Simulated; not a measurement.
C2H10OSi3, SMILES [SiH3][Si@H](C[SiH3])C=O.

Coordinates come from a B3LYP-D3(BJ)/def2-SVP optimisation. The structure was generated by enumeration; whether it is a known compound was not checked. Other conformers were not sampled.

Two levels are set side by side: PBE/def2-SVPD and CAM-B3LYP/def2-SVPD. Energy differences of separate SCF runs at the same geometry; the states with an electron removed or added have multiplicity 2 and 2. Differences are taken from unrounded values.

```tsv
quantity	CAM-B3LYP
vertical ionisation energy (eV)	9.18
vertical singlet–triplet gap (eV)	2.56
```

Problem. What does PBE give, and how far is it from CAM-B3LYP? (Estimate from the structure and the level; the computed values follow.)

Solution. 
```tsv
quantity	PBE	PBE minus CAM-B3LYP
vertical ionisation energy (eV)	8.66	-0.51
vertical singlet–triplet gap (eV)	2.46	-0.10
```
